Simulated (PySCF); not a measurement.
Cartesian coordinates in Å; atom numbers follow the order of the lines, from 1:
```xyz
12

Si    1.626    0.629   -0.077
C    -0.268    0.811   -0.024
C    -0.920    2.056    0.016
N    -2.242    2.160    0.054
N    -2.963    1.058    0.055
C    -2.329   -0.110    0.016
N    -1.010   -0.296   -0.023
H     1.967   -0.817   -0.111
H     2.208    1.286    1.132
H     2.145    1.328   -1.291
H    -0.368    3.001    0.017
H    -2.968   -0.999    0.017
```

Geometry: PBE0-D3(BJ)/def2-SVP; GIAO absolute shieldings from PySCF 2.14.0 with density-fitted response routines, gas phase, non-relativistic, averaged over equivalent atoms.

At PBE/pcSseg-1 (151 basis functions, 18 s wall time on 1 thread of an Arm Neoverse V2, shared host):
```json
{"atoms": "Si1", "σ (ppm)": "404.7"}
{"atoms": "C2", "σ (ppm)": "17.8"}
{"atoms": "C6", "σ (ppm)": "19.0"}
{"atoms": "C3", "σ (ppm)": "19.8"}
{"atoms": "N4", "σ (ppm)": "-216.0"}
{"atoms": "N5", "σ (ppm)": "-178.1"}
{"atoms": "N7", "σ (ppm)": "-81.7"}
{"atoms": "H12", "σ (ppm)": "21.36"}
{"atoms": "H11", "σ (ppm)": "21.75"}
{"atoms": "H8/H9/H10", "σ (ppm)": "26.58"}
```

**Question.** Estimate the result of repeating the calculation with PBE0/IGLO-III.

**Answer.** 
```
    atoms  σ at PBE0/IGLO-III  change
      Si1               413.8    +9.1
       C2                13.9    -3.9
       C6                16.4    -2.6
       C3                18.1    -1.7
       N4              -222.9    -6.9
       N5              -178.9    -0.8
       N7               -92.1   -10.4
      H12               21.35   -0.01
      H11               21.66   -0.09
H8/H9/H10               26.67   +0.09
```

The largest change is at N7 (pyridine-type ring nitrogen). Cost: 304 basis functions, 46 s wall time on 1 thread of an Arm Neoverse V2, shared host. The order of the carbon signals is the same at both levels.
